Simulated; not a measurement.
# Molecular dynamics of Cl₂H₄SSi

Input:

```yaml
crystal:
  periodic: [false, false, false]
  atoms:
    - { symbol: Si, position_ang: [0.287151, 0.170404, 0.015742] }
    - { symbol: H, position_ang: [-0.29276, 0.133969, 1.615677] }
    - { symbol: Cl, position_ang: [2.158774, -0.475566, -0.602912] }
    - { symbol: Cl, position_ang: [-0.900875, 1.347581, -1.183533] }
    - { symbol: H, position_ang: [-0.409889, -1.125844, -0.087371] }
    - { symbol: S, position_ang: [1.202302, 2.17244, 1.059019] }
    - { symbol: H, position_ang: [2.273732, 1.580123, 1.61144] }
    - { symbol: H, position_ang: [0.181966, 0.992491, 1.690538] }
basis:
  gaussian: { orbitals: def2-SVP }
hamiltonian:
  xc: { name: BHLYP }
  dispersion: d4
md:
  timestep: 0.5
  n_steps: 200
  ensemble: nve
  temperature: 300.0
  initial_velocities: maxwell_boltzmann
  seed: 10040
```

Run as:

```bash
$ dft run input.yaml --threads 2 --pin off --max-ram 3072MiB --backend cpu --events-out ev --progress --plain --runs-dir out
```

It starts at the highest image of a converged band. Of that band: The profile has 2 maxima (images 1, 6) with wells between them (image 4): this band takes more than one step, which may be the mechanism or a detour left from its start path. Neighbouring images differ by up to 2.5 eV, so the band resolves the path poorly. A vibrational analysis at the climbing image gives one clearly imaginary mode, 1462i cm⁻¹: a first-order saddle point.

Output, in part (step lines, the closing report, with atoms numbered from 0):

```
md step     0: t =     0.00 fs  T =   300.0 K  F+E_penalty+E_count = -43809.90461749 eV  E_kin = 0.232668 eV  conserved = -43809.67194949 eV  (25 SCF iters)
[... lines left out ...]
Total energy: -43811.79934671 eV, -1610.0539292875 hartree
Atom 0 at    -0.110827    -0.899243    -0.915332 Å, force     0.956915     2.802329     1.303696 eV/Å
Atom 1 at    -0.657412    -1.282259     0.360489 Å, force    -0.351075    -0.861901     0.278661 eV/Å
Atom 2 at     1.884360    -0.407313    -0.478467 Å, force    -0.329581    -0.934045    -0.525041 eV/Å
Atom 3 at    -0.790027     1.115942    -0.940652 Å, force    -0.329521    -0.934817    -0.662023 eV/Å
Atom 4 at    -0.385711    -1.750174    -2.058242 Å, force     0.069483    -0.023175    -0.349495 eV/Å
Atom 5 at     1.715121     3.251094     1.522151 Å, force     0.055605    -0.423855     1.094402 eV/Å
Atom 6 at     2.644062     3.060732     2.523083 Å, force    -0.675247     0.133458    -0.688100 eV/Å
Atom 7 at     0.682530     2.793921     2.298098 Å, force     0.603421     0.242005    -0.452099 eV/Å
Dipole moment:    -0.205088    -0.586947     0.089206 e Å
```

The steps, from the saved trajectory:

| time (fs) | T (K) | potential energy less start (eV) | conserved less start (meV/atom) |
| --- | --- | --- | --- |
| 0.0 | 300 | 0.000 | 0.00 |
| 3.0 | 182 | 0.093 | 0.12 |
| 6.0 | 243 | 0.045 | 0.10 |
| 9.0 | 560 | -0.200 | 0.16 |
| 12.0 | 1113 | -0.632 | -0.26 |
| 15.0 | 1467 | -0.906 | -0.13 |
| 18.0 | 1809 | -1.171 | -0.14 |
| 21.0 | 1814 | -1.173 | 0.09 |
| 24.0 | 2364 | -1.603 | -0.27 |
| 27.0 | 2358 | -1.594 | 0.21 |
| 30.0 | 2429 | -1.652 | -0.10 |
| 33.0 | 2320 | -1.567 | 0.04 |
| 36.0 | 2792 | -1.934 | -0.14 |
| 39.0 | 2828 | -1.959 | 0.20 |
| 42.0 | 3063 | -2.146 | -0.41 |
| 45.0 | 2451 | -1.666 | 0.21 |
| 48.0 | 2676 | -1.843 | -0.10 |
| 51.0 | 2653 | -1.825 | -0.05 |
| 54.0 | 2775 | -1.921 | -0.22 |
| 57.0 | 2611 | -1.792 | -0.03 |
| 60.0 | 2625 | -1.803 | 0.08 |
| 63.0 | 3139 | -2.205 | -0.35 |
| 66.0 | 2916 | -2.029 | 0.04 |
| 69.0 | 2857 | -1.983 | -0.05 |
| 72.0 | 2607 | -1.789 | -0.01 |
| 75.0 | 2707 | -1.868 | -0.21 |
| 78.0 | 2461 | -1.674 | 0.21 |
| 81.0 | 2374 | -1.609 | -0.07 |
| 84.0 | 2282 | -1.537 | 0.09 |
| 87.0 | 2765 | -1.913 | -0.19 |
| 90.0 | 2799 | -1.937 | 0.14 |
| 93.0 | 2873 | -1.997 | -0.24 |
| 96.0 | 2344 | -1.584 | 0.16 |
| 99.0 | 2641 | -1.817 | -0.17 |

All steps were run. The conserved energy stayed within 0.42 meV per atom of its start (net change -0.4 meV per atom), so the integration is sound. The kinetic energy rose, since the run started high on the potential surface and went downhill. It ends in pieces (Cl2H2Si + H2S), so much of that is their flight and rotation, not heat. A run of 0.1 ps of so small a system gives no equilibrium averages. The orbitals stay closed-shell, which can raise the energy where a bond breaks towards radicals; this wasn't checked here.

Between its relaxed ends the band would form Si1–S6, H2–H8 and break Si1–H2, S6–H8. These pairs go: Si1–S6 2.44 → 5.15 Å, H2–H8 0.98 → 4.71 Å, Si1–H2 1.70 → 1.44 Å, S6–H8 1.68 → 1.37 Å. In the last frame they stand as before the step (other bonds may differ from the relaxed reactants and products). It ends as Cl2H2Si + H2S. Pairs count as bonded within 1.25 times the sum of covalent radii (0.12 Å more for H–H).

Last frame:

```xyz
8
Properties=species:S:1:pos:R:3
Si -0.111 -0.899 -0.915
H -0.657 -1.282 0.360
Cl 1.884 -0.407 -0.478
Cl -0.790 1.116 -0.941
H -0.386 -1.750 -2.058
S 1.715 3.251 1.522
H 2.644 3.061 2.523
H 0.682 2.794 2.298
```

The run took 6.9 min on 2 threads of Arm Neoverse V1 (shared host), peak memory 0.2 GiB.
